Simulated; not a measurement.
Sr7+, configuration [Ar] 3d10 4s2 4p1. Calculated with a radial shooting solver on a logarithmic mesh with Libxc functionals: Dirac Kohn-Sham, PBE, spin-unpolarised, spherical densities, finite nucleus; open shells fill j = l - 1/2 first; Fermi nuclear charge, rms radius 4.224 fm.

Normalised radial functions P(r) = r R(r) (large component), r in bohr:

| r | 3s1/2 | 4s1/2 |
|---|---|---|
| 0.001703 | 0.1099 | 0.0467 |
| 0.002501 | 0.1540 | 0.0655 |
| 0.003672 | 0.2124 | 0.0903 |
| 0.00539 | 0.2863 | 0.1217 |
| 0.007914 | 0.3723 | 0.1583 |
| 0.01171 | 0.4594 | 0.1952 |
| 0.0172 | 0.5132 | 0.2178 |
| 0.02525 | 0.4815 | 0.2038 |
| 0.03706 | 0.2927 | 0.1225 |
| 0.05441 | -0.0967 | -0.0443 |
| 0.07989 | -0.5978 | -0.2566 |
| 0.1173 | -0.8823 | -0.3680 |
| 0.1722 | -0.5003 | -0.1803 |
| 0.2528 | 0.5724 | 0.2913 |
| 0.3712 | 1.5064 | 0.5788 |
| 0.5449 | 1.4274 | 0.1593 |
| 0.8064 | 0.6557 | -0.7123 |
| 1.184 | 0.1381 | -1.0546 |
| 1.738 | 0.0101 | -0.6075 |
| 2.552 | 0.0002 | -0.1346 |
| 3.747 | 0.0000 | -0.0083 |

3s1/2: eigenvalue -440.00 eV, 2 radial nodes at r = 0.0502, 0.210 bohr, <r> = 0.490 bohr, 90 % of the charge inside 0.727 bohr. 4s1/2: eigenvalue -133.15 eV, 3 radial nodes at r = 0.0499, 0.202, 0.587 bohr, <r> = 1.22 bohr, 90 % of the charge inside 1.76 bohr.

The run behind this took 0.1 s on one thread (processor not recorded).
